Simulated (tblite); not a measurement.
Compound: C3HBrNO (doublet state).
SMILES with atom numbers: `[Br:1][c:2]1[c:3][n:4][o:5][cH:6]1` (hydrogens: H7 on C6)
Bond orders are those of one Lewis drawing.

Computed with GFN2-xTB (tblite), gas phase: L-BFGS steps from a force-field or distance-geometry start until the largest atomic force falls under 0.01 eV/Å.

Geometry at step 3:
```
atom  x, y, z in Å
Br1     2.4759   -0.3883   -0.4512
C2      0.6520   -0.2906   -0.0873
C3     -0.3054   -1.3233   -0.1881
N4     -1.4754   -0.9336    0.1383
O5     -1.3774    0.3797    0.4982
C6     -0.1012    0.7690    0.3602
H7      0.1349    1.7920    0.6024
```

Task: What forces act on the atoms?

Result: 
```tsv
atom	Fx (eV/Å)	Fy (eV/Å)	Fz (eV/Å)
Br1	0.041	0.136	0.019
C2	0.088	-0.058	0.023
C3	-0.118	0.091	-0.022
N4	0.014	0.027	0.079
O5	0.002	0.067	-0.039
C6	-0.064	-0.056	0.001
H7	0.036	-0.208	-0.061
```

The largest, 0.22 eV/Å, acts on H7; the rms over all components is 0.077 eV/Å. The forces sum to zero within rounding, as they must for an isolated molecule in no field.

Task: Give the force on H7 in Eh/bohr and in nN.

Result: 0.220 eV/Å ÷ 51.422 = 0.00427 Eh/bohr, and 0.220 eV/Å × 1.602 = 0.35 nN.

Task: How far is this geometry from the end of the optimisation?

Result: 0.010 eV above it, and 0.030 Å rms away after alignment. The bonds farthest from their final lengths, with half the difference of the two atoms' forces along the bond (positive lengthens):

```json
{"bond": "C6–H7", "now (Å)": "1.077", "final (Å)": "1.072", "force along bond (eV/Å)": "-0.07"}
{"bond": "O5–C6", "now (Å)": "1.341", "final (Å)": "1.337", "force along bond (eV/Å)": "-0.05"}
```

The angle farthest from its final value is Br1–C2–C3, 127.7° against 130.6°.

What follows is the cost of the whole relaxation. Time: 0.17 s. Hardware: an Intel Xeon at 2.50 GHz with one thread, shared host.
